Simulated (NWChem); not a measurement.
System: C$_{2}$HCl$_{2}$ cation

```xyz
5

Cl     0.2599    -2.0800     0.0000
C     -0.2427    -0.6026     0.0000
C     -0.6789     0.6214     0.0000
Cl     0.3247     1.9804     0.0000
H     -1.7783     0.7561     0.0000
```
Atoms are numbered in this order, from 1.

Program: NWChem. Structure relaxed at the PBE0/def2-SVP level. Level: PBE0/def2-SVP with SMD (1 M gas to 1 M solution), gas-phase geometry. Reactions with the solvent are ignored.

### Question
Order these by “cavity-dispersion-structure term (kcal/mol)”, lowest first: dimethyl sulfoxide; water; 1,4-dioxane; dichloromethane.

### Answer
dichloromethane (-1.2), 1,4-dioxane (-0.1), dimethyl sulfoxide (0.8), water (3.1)
